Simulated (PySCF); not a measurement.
# How methods differ on the fine-structure interval of Th⁶³⁺

Th⁶³⁺ [Ar] 3d9 [3d3/2^4 3d5/2^5, M_J = 5/2] → Th⁶³⁺ [Ar] 3d9 [3d3/2^3 3d5/2^6, M_J = 3/2], as a difference of total energies. All numbers are calculated (PySCF 2.14, the two-component X2C-1e Hamiltonian, in an even-tempered Gaussian basis (15 s from 21 bohr⁻², ratio 2.8; 13 p from 27 bohr⁻², ratio 2.8; 8 d from 27 bohr⁻², ratio 2.8; 3 f from 96 bohr⁻², ratio 3)). Correlated levels: [Ne] frozen; the 72 highest virtual spinors dropped. "Screened" scales the spin-orbit matrix elements by Boettger's factors to mimic the two-electron term; Breit and QED terms are absent.

```tsv
method	fine-structure interval (cm⁻¹)
GHF (screened spin-orbit)	1406100
GMP2 (screened spin-orbit)	1405300
GHF (bare spin-orbit)	1584800
```
